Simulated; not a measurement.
Relaxation of Ru(C5H4Me)(CO)2(SCN) (C₉H₇NO₂RuS) with UKS r2SCAN-D4/def2-SVP.

```sh
$ dft run in.yaml --threads 4 --pin off --events-out ev --progress --plain --max-ram 6963MiB
```

```yaml
crystal:
  periodic: [false, false, false]
  atoms:
    - {symbol: Ru, position_ang: [0.494727, 0.603150, -0.756468]}
    - {symbol: C, position_ang: [-0.731661, -0.245782, 1.043927]}
    - {symbol: C, position_ang: [-1.847122, -1.231649, 0.996054]}
    - {symbol: C, position_ang: [0.661521, -0.555825, 1.181549]}
    - {symbol: C, position_ang: [1.391577, 0.681548, 1.268687]}
    - {symbol: C, position_ang: [0.456006, 1.752038, 1.142262]}
    - {symbol: C, position_ang: [-0.855977, 1.176768, 0.989939]}
    - {symbol: H, position_ang: [-2.671309, -0.874520, 0.363460]}
    - {symbol: H, position_ang: [-2.236805, -1.380641, 2.017337]}
    - {symbol: H, position_ang: [-1.503681, -2.203911, 0.616400]}
    - {symbol: H, position_ang: [1.078069, -1.562371, 1.240875]}
    - {symbol: H, position_ang: [2.467062, 0.783942, 1.417368]}
    - {symbol: H, position_ang: [0.690876, 2.816186, 1.181587]}
    - {symbol: H, position_ang: [-1.792330, 1.726861, 0.891500]}
    - {symbol: C, position_ang: [2.048791, 0.089377, -1.642573]}
    - {symbol: O, position_ang: [3.032162, -0.227314, -2.150545]}
    - {symbol: C, position_ang: [0.274181, 2.064573, -1.892356]}
    - {symbol: O, position_ang: [0.140836, 3.004861, -2.546199]}
    - {symbol: S, position_ang: [-0.813252, -0.776153, -2.259344]}
    - {symbol: C, position_ang: [-0.303080, -2.288665, -1.741526]}
    - {symbol: N, position_ang: [0.019409, -3.352492, -1.361934]}
basis:
  gaussian: {orbitals: def2-SVP}
magnetization: {spin_polarized: true, initial_magnetization: 2}
hamiltonian: {xc: r2scan, dispersion: d4}
scf: {lower_state_search: "off"}
output: {orbitals: {seedname: orbitals}}
relax: {f_tol: 0.03, max_steps: 70}
```

Hardware: 4 threads of Arm Neoverse V1 on a shared host. Wall time 5 min.

Positions (Å) and forces (eV/Å) at steps 1, 2, 3, 4, 5, 6, 7, 8, 9, 10, 11, 13 of 13:

```xyz
21
step=1 energy=-28427.0829 eV
Ru    0.495    0.603   -0.756    0.436    1.689   -0.496
C    -0.732   -0.246    1.044   -0.234   -0.575    0.788
C    -1.847   -1.232    0.996    0.018    0.021    0.188
C     0.662   -0.556    1.182   -0.367   -0.010   -0.084
C     1.392    0.682    1.269   -0.154    0.315    0.711
C     0.456    1.752    1.142    0.271   -0.024    0.778
C    -0.856    1.177    0.990    0.256   -0.154   -0.263
H    -2.671   -0.875    0.363   -0.068   -0.017   -0.014
H    -2.237   -1.381    2.017   -0.112   -0.092   -0.020
H    -1.504   -2.204    0.616   -0.041   -0.019    0.034
H     1.078   -1.562    1.241    0.013    0.001    0.014
H     2.467    0.784    1.417    0.001    0.012   -0.045
H     0.691    2.816    1.182    0.001   -0.012   -0.034
H    -1.792    1.727    0.891    0.002    0.035   -0.037
C     2.049    0.089   -1.643    0.776   -0.545   -0.605
O     3.032   -0.227   -2.151    0.214    0.074    0.005
C     0.274    2.065   -1.892   -0.400   -0.057   -0.322
O     0.141    3.005   -2.546    0.103    0.320   -0.051
S    -0.813   -0.776   -2.259   -0.216   -1.332   -0.217
C    -0.303   -2.289   -1.742   -0.818    0.921   -0.600
N     0.019   -3.352   -1.362    0.319   -0.552    0.270
21
step=2 energy=-28427.4304 eV
Ru    0.569    0.708   -0.801    0.302    0.373    0.256
C    -0.735   -0.248    1.074   -0.059   -0.182   -0.171
C    -1.855   -1.235    1.036    0.091    0.056   -0.078
C     0.663   -0.546    1.153   -0.244    0.083    0.243
C     1.384    0.692    1.333   -0.134    0.067    0.004
C     0.454    1.759    1.218    0.076   -0.153   -0.150
C    -0.842    1.175    0.953    0.007   -0.078    0.174
H    -2.676   -0.887    0.392   -0.026    0.002    0.009
H    -2.264   -1.389    2.049   -0.006    0.024    0.015
H    -1.514   -2.211    0.664   -0.007   -0.023    0.028
H     1.085   -1.551    1.205    0.034    0.005    0.007
H     2.458    0.793    1.491    0.017   -0.014    0.007
H     0.684    2.823    1.273   -0.010    0.008    0.016
H    -1.775    1.727    0.832    0.007    0.023    0.051
C     2.141    0.141   -1.692    0.334   -0.163   -0.490
O     3.131   -0.188   -2.183   -0.110    0.049    0.168
C     0.272    2.152   -1.960   -0.237   -0.132   -0.150
O     0.116    3.094   -2.609    0.045    0.034    0.053
S    -0.822   -0.880   -2.243    0.082   -0.398    0.123
C    -0.383   -2.421   -1.772   -0.205    0.335   -0.131
N    -0.088   -3.507   -1.413    0.043    0.083    0.017
21
step=3 energy=-28427.4815 eV
Ru    0.634    0.737   -0.797    0.115    0.343    0.288
C    -0.731   -0.259    1.054    0.043    0.051   -0.049
C    -1.856   -1.238    0.997    0.064    0.034   -0.059
C     0.662   -0.556    1.172   -0.061    0.084    0.150
C     1.387    0.679    1.373   -0.049   -0.214   -0.158
C     0.468    1.748    1.242   -0.193   -0.102   -0.238
C    -0.827    1.168    0.954    0.040   -0.026    0.117
H    -2.665   -0.890    0.336    0.012    0.003    0.003
H    -2.290   -1.382    2.002    0.014    0.052    0.013
H    -1.516   -2.222    0.642   -0.007    0.019    0.031
H     1.083   -1.561    1.231    0.030    0.003   -0.025
H     2.459    0.772    1.551    0.001   -0.030    0.016
H     0.698    2.811    1.314   -0.025    0.004    0.014
H    -1.757    1.728    0.842    0.013    0.013   -0.017
C     2.184    0.152   -1.745    0.118   -0.128   -0.245
O     3.162   -0.184   -2.252   -0.146    0.062    0.121
C     0.229    2.132   -1.993   -0.002    0.111   -0.111
O     0.018    3.055   -2.657    0.013   -0.243    0.181
S    -0.835   -0.852   -2.217    0.060   -0.287    0.110
C    -0.403   -2.380   -1.716   -0.021    0.034   -0.096
N    -0.105   -3.457   -1.332   -0.020    0.220   -0.045
21
step=4 energy=-28427.5058 eV
Ru    0.677    0.765   -0.772    0.019    0.190    0.100
C    -0.739   -0.251    1.054    0.086    0.091    0.071
C    -1.875   -1.214    0.992    0.026    0.005   -0.050
C     0.647   -0.560    1.203    0.052    0.095    0.031
C     1.385    0.665    1.403    0.059   -0.355   -0.178
C     0.477    1.743    1.261   -0.323    0.011   -0.208
C    -0.820    1.177    0.967    0.106    0.065    0.054
H    -2.664   -0.869    0.305    0.044   -0.014    0.008
H    -2.333   -1.320    1.993    0.025    0.041   -0.024
H    -1.543   -2.213    0.673   -0.001    0.035   -0.002
H     1.062   -1.568    1.257    0.013    0.004   -0.026
H     2.456    0.745    1.598   -0.026   -0.026    0.021
H     0.713    2.805    1.346   -0.025   -0.002    0.011
H    -1.743    1.748    0.848    0.018    0.000   -0.038
C     2.170    0.126   -1.797    0.057   -0.073    0.009
O     3.119   -0.239   -2.336   -0.232    0.082    0.097
C     0.198    2.117   -1.997    0.064    0.292   -0.129
O    -0.060    3.020   -2.675    0.039   -0.416    0.279
S    -0.825   -0.850   -2.178    0.008   -0.210    0.008
C    -0.327   -2.376   -1.743    0.080   -0.163    0.037
N     0.023   -3.453   -1.401   -0.090    0.346   -0.072
21
step=5 energy=-28427.5253 eV
Ru    0.684    0.783   -0.755    0.066    0.049   -0.024
C    -0.741   -0.248    1.053    0.027    0.023    0.044
C    -1.880   -1.202    0.969   -0.029   -0.023    0.016
C     0.641   -0.568    1.208    0.079    0.083   -0.045
C     1.386    0.648    1.405    0.084   -0.275   -0.077
C     0.482    1.735    1.269   -0.240    0.086   -0.111
C    -0.817    1.180    0.979    0.095    0.093    0.012
H    -2.651   -0.854    0.263    0.050   -0.022    0.017
H    -2.358   -1.294    1.962    0.020    0.020   -0.054
H    -1.547   -2.205    0.664   -0.010    0.051    0.004
H     1.053   -1.579    1.244   -0.009    0.006   -0.018
H     2.456    0.718    1.609   -0.032   -0.009    0.008
H     0.721    2.795    1.367   -0.011   -0.007    0.008
H    -1.733    1.758    0.849    0.015   -0.011   -0.012
C     2.128    0.091   -1.821    0.125   -0.028    0.021
O     3.050   -0.304   -2.386   -0.296    0.096    0.128
C     0.184    2.121   -1.985    0.056    0.229   -0.067
O    -0.098    3.014   -2.664    0.031   -0.307    0.192
S    -0.829   -0.850   -2.172   -0.002   -0.182   -0.003
C    -0.265   -2.343   -1.710    0.135   -0.336    0.078
N     0.134   -3.397   -1.345   -0.151    0.464   -0.119
21
step=6 energy=-28427.5403 eV
Ru    0.681    0.792   -0.739    0.095   -0.024   -0.088
C    -0.747   -0.240    1.052   -0.045   -0.028   -0.039
C    -1.892   -1.183    0.954   -0.053   -0.017    0.038
C     0.632   -0.577    1.198    0.058    0.018   -0.038
C     1.388    0.626    1.399    0.057   -0.057    0.013
C     0.489    1.728    1.273   -0.032    0.067    0.052
C    -0.812    1.189    0.990    0.030    0.028    0.001
H    -2.644   -0.834    0.229    0.033   -0.022    0.016
H    -2.390   -1.259    1.939    0.012    0.001   -0.058
H    -1.562   -2.191    0.664   -0.009    0.030    0.004
H     1.035   -1.593    1.210   -0.027    0.014    0.001
H     2.457    0.682    1.609   -0.019    0.009   -0.010
H     0.735    2.785    1.385    0.006   -0.014   -0.002
H    -1.723    1.776    0.859    0.005   -0.013    0.004
C     2.079    0.063   -1.835    0.123   -0.022    0.004
O     2.972   -0.359   -2.426   -0.222    0.081    0.103
C     0.172    2.125   -1.962    0.024    0.033   -0.006
O    -0.131    3.008   -2.640   -0.015   -0.043    0.012
S    -0.833   -0.880   -2.184   -0.035    0.022   -0.017
C    -0.184   -2.319   -1.685    0.252   -0.656    0.198
N     0.278   -3.337   -1.289   -0.240    0.592   -0.189
21
step=7 energy=-28427.5450 eV
Ru    0.686    0.807   -0.731    0.059   -0.102   -0.060
C    -0.746   -0.236    1.042   -0.024   -0.016   -0.024
C    -1.895   -1.174    0.931   -0.040    0.000    0.040
C     0.632   -0.580    1.187    0.036    0.005   -0.024
C     1.393    0.616    1.400    0.010    0.001    0.017
C     0.497    1.725    1.288   -0.002    0.025    0.061
C    -0.806    1.194    0.998    0.020    0.025    0.014
H    -2.636   -0.822    0.197    0.024   -0.013    0.013
H    -2.405   -1.247    1.910    0.013    0.006   -0.034
H    -1.565   -2.182    0.645   -0.005    0.016    0.007
H     1.029   -1.598    1.187   -0.023    0.011   -0.005
H     2.462    0.665    1.611   -0.011    0.008   -0.003
H     0.747    2.779    1.412    0.006   -0.012   -0.003
H    -1.714    1.786    0.872    0.001   -0.008    0.005
C     2.060    0.060   -1.838    0.055    0.019    0.022
O     2.936   -0.376   -2.441   -0.111    0.030    0.042
C     0.159    2.127   -1.959   -0.008    0.037   -0.018
O    -0.163    2.999   -2.643   -0.009   -0.021   -0.006
S    -0.836   -0.898   -2.173    0.060   -0.088    0.004
C    -0.158   -2.323   -1.653    0.188   -0.469    0.137
N     0.323   -3.324   -1.241   -0.237    0.546   -0.185
21
step=8 energy=-28427.5488 eV
Ru    0.689    0.818   -0.718   -0.006   -0.036   -0.002
C    -0.748   -0.228    1.037    0.033    0.016   -0.056
C    -1.905   -1.154    0.918   -0.008    0.012   -0.011
C     0.629   -0.585    1.177   -0.003   -0.025    0.000
C     1.400    0.601    1.408   -0.053    0.054   -0.007
C     0.511    1.720    1.316    0.017   -0.050    0.035
C    -0.794    1.205    1.018    0.000    0.010    0.028
H    -2.631   -0.801    0.170    0.007    0.000   -0.003
H    -2.431   -1.217    1.888    0.009    0.012   -0.003
H    -1.581   -2.166    0.641    0.009   -0.011   -0.003
H     1.014   -1.607    1.160   -0.010    0.008   -0.010
H     2.470    0.639    1.616    0.003    0.001    0.006
H     0.772    2.770    1.452    0.003   -0.011   -0.008
H    -1.698    1.805    0.902   -0.001    0.001    0.003
C     2.037    0.058   -1.835   -0.016    0.036    0.036
O     2.891   -0.393   -2.455    0.043   -0.030   -0.044
C     0.126    2.109   -1.962   -0.048    0.119   -0.061
O    -0.226    2.959   -2.659    0.028   -0.090    0.044
S    -0.806   -0.923   -2.231    0.115   -0.188    0.155
C    -0.107   -2.319   -1.650    0.045   -0.184    0.042
N     0.389   -3.290   -1.191   -0.166    0.356   -0.140
21
step=9 energy=-28427.5524 eV
Ru    0.692    0.824   -0.715   -0.028   -0.007    0.001
C    -0.745   -0.224    1.026    0.030    0.029    0.001
C    -1.905   -1.147    0.900   -0.016    0.004   -0.008
C     0.630   -0.587    1.168    0.002   -0.026    0.004
C     1.403    0.596    1.410   -0.025    0.038   -0.017
C     0.517    1.717    1.328    0.012   -0.040    0.024
C    -0.789    1.209    1.024   -0.010   -0.002    0.007
H    -2.625   -0.791    0.149    0.002   -0.001   -0.001
H    -2.435   -1.208    1.868    0.005    0.012    0.005
H    -1.582   -2.159    0.625    0.002   -0.007    0.002
H     1.012   -1.609    1.141   -0.006    0.005   -0.003
H     2.473    0.631    1.620    0.003   -0.002    0.006
H     0.781    2.766    1.469    0.001   -0.008   -0.003
H    -1.692    1.812    0.914    0.001    0.000   -0.001
C     2.037    0.068   -1.836   -0.009    0.020    0.027
O     2.889   -0.382   -2.461    0.036   -0.021   -0.035
C     0.111    2.105   -1.963   -0.034    0.100   -0.053
O    -0.254    2.946   -2.664    0.026   -0.085    0.045
S    -0.799   -0.936   -2.211    0.078   -0.124    0.072
C    -0.106   -2.331   -1.627    0.001   -0.048   -0.019
N     0.387   -3.299   -1.165   -0.072    0.161   -0.053
21
step=10 energy=-28427.5541 eV
Ru    0.691    0.830   -0.712   -0.014   -0.012   -0.002
C    -0.745   -0.220    1.021    0.022    0.008    0.015
C    -1.909   -1.135    0.893   -0.008   -0.003   -0.009
C     0.629   -0.589    1.161   -0.011   -0.018   -0.004
C     1.406    0.589    1.410    0.001    0.017   -0.005
C     0.524    1.713    1.340    0.013   -0.006   -0.005
C    -0.784    1.213    1.032   -0.015    0.002    0.000
H    -2.624   -0.779    0.136    0.000   -0.002    0.000
H    -2.442   -1.189    1.858    0.000    0.007    0.003
H    -1.590   -2.151    0.623   -0.003   -0.002    0.002
H     1.006   -1.614    1.126   -0.002    0.004    0.000
H     2.476    0.619    1.621    0.001   -0.004    0.003
H     0.793    2.760    1.487    0.001   -0.003    0.000
H    -1.684    1.821    0.926    0.003   -0.002    0.003
C     2.042    0.084   -1.833    0.004   -0.003   -0.007
O     2.893   -0.363   -2.461   -0.002    0.005    0.005
C     0.092    2.099   -1.967   -0.021    0.035   -0.015
O    -0.285    2.928   -2.674    0.015   -0.041    0.019
S    -0.785   -0.955   -2.207    0.025   -0.008    0.010
C    -0.098   -2.348   -1.622   -0.026    0.055   -0.044
N     0.393   -3.313   -1.156    0.018   -0.030    0.031
21
step=11 energy=-28427.5546 eV
Ru    0.691    0.832   -0.710   -0.008    0.024   -0.015
C    -0.745   -0.217    1.016    0.012   -0.005    0.026
C    -1.914   -1.126    0.884   -0.004   -0.003   -0.003
C     0.626   -0.595    1.154   -0.016   -0.008    0.001
C     1.409    0.579    1.409    0.007    0.007    0.002
C     0.532    1.707    1.349    0.009    0.002   -0.002
C    -0.778    1.216    1.039   -0.007   -0.003   -0.008
H    -2.622   -0.768    0.122    0.001   -0.001    0.001
H    -2.454   -1.171    1.847   -0.003    0.002   -0.002
H    -1.601   -2.145    0.620   -0.004    0.003    0.002
H     0.998   -1.621    1.111    0.000    0.007    0.000
H     2.479    0.603    1.620   -0.001   -0.004   -0.001
H     0.807    2.752    1.500    0.001   -0.002    0.001
H    -1.676    1.828    0.939    0.005   -0.002    0.001
C     2.043    0.095   -1.833    0.027   -0.015   -0.024
O     2.894   -0.349   -2.465   -0.020    0.018    0.022
C     0.071    2.088   -1.970   -0.001    0.027    0.003
O    -0.321    2.904   -2.684    0.008   -0.028    0.012
S    -0.766   -0.960   -2.209   -0.022    0.015   -0.019
C    -0.082   -2.346   -1.610   -0.016    0.033   -0.039
N     0.408   -3.305   -1.130    0.033   -0.067    0.044
21
step=13 energy=-28427.5553 eV
Ru    0.688    0.838   -0.709    0.002    0.012   -0.006
C    -0.747   -0.213    1.015    0.001   -0.010   -0.003
C    -1.925   -1.111    0.876    0.003    0.002    0.008
C     0.621   -0.603    1.147   -0.010    0.003    0.001
C     1.415    0.564    1.405   -0.002    0.002    0.004
C     0.545    1.699    1.357    0.005   -0.001   -0.003
C    -0.769    1.220    1.048    0.001   -0.001   -0.001
H    -2.620   -0.752    0.103    0.004   -0.001    0.001
H    -2.476   -1.143    1.833    0.000   -0.001   -0.009
H    -1.619   -2.135    0.623   -0.002    0.005    0.001
H     0.985   -1.631    1.095    0.002    0.005    0.001
H     2.485    0.578    1.613   -0.003   -0.002   -0.002
H     0.829    2.741    1.514   -0.001   -0.002    0.000
H    -1.664    1.839    0.956    0.003    0.000    0.002
C     2.048    0.118   -1.834   -0.002   -0.015   -0.021
O     2.903   -0.313   -2.468   -0.003    0.012    0.015
C     0.043    2.079   -1.970   -0.008   -0.001   -0.004
O    -0.366    2.881   -2.690    0.009   -0.009    0.012
S    -0.744   -0.984   -2.218   -0.007    0.008    0.001
C    -0.061   -2.361   -1.598    0.021   -0.019    0.011
N     0.429   -3.311   -1.099   -0.013    0.012   -0.007
```

In the def2 sets Ru takes a core potential; there is no spin–orbit coupling. The relaxation made no stability test and no search for a lower SCF solution. At r2SCAN-D4/def2-SVP a singlet of charge 0 lies 2.09 eV below the triplet, each at its own geometry.
